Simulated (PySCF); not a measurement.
## Dipole response of At (astatine, neutral)

[Xe] 4f14 5d10 6s2 6p5, 2P determinant. All numbers are calculated (PySCF 2.14, the spin-free X2C one-electron Hamiltonian (Gaussian nucleus), in x2c-TZVPPall with one added diffuse shell each of s, p, d, f type (12s8p7d4f, 99 functions)). Coupled (time-dependent) response in atomic units; α is the mean over directions.

```tsv
method	mean α (bohr³)	α xx, yy, zz	C₆ (like pair)	S(−4)
UHF	37.70	34.46, 39.33, 39.33	465.4	254.5
PBE	40.94	37.09, 42.87, 42.87	513.6	319.9
```

S(−4) is the Cauchy moment in α(ω) = α(0) + S(−4) ω² + …

Reference α: 42 ± 4 bohr³ (recommended; Schwerdtfeger and Nagle, table of static dipole polarizabilities (2023 update)). Published C₆: 351.0 (Gould and Bucko (2016)).

Spin-orbit coupling is absent.

α(iu) at UHF:

```csv
u (hartree),α(iu) (bohr³)
0,37.70
0.0500,37.08
0.100,35.36
0.200,30.03
0.300,24.39
0.500,15.99
0.750,10.21
1.00,7.133
1.50,4.185
2.00,2.839
3.00,1.614
5.00,0.7481
```

A single London oscillator, α(iu) = α/(1 + u²/ω²), gives C₆ = (3/4) ω α². Matching the computed C₆ needs ω = 4 × 465.4 / (3 × 37.70²) = 0.437 hartree.

The components differ because the open shell of this determinant is not spherical; for a pure term their mean is the scalar polarisability.

Spin-orbit coupling, absent here, splits the open shell strongly.
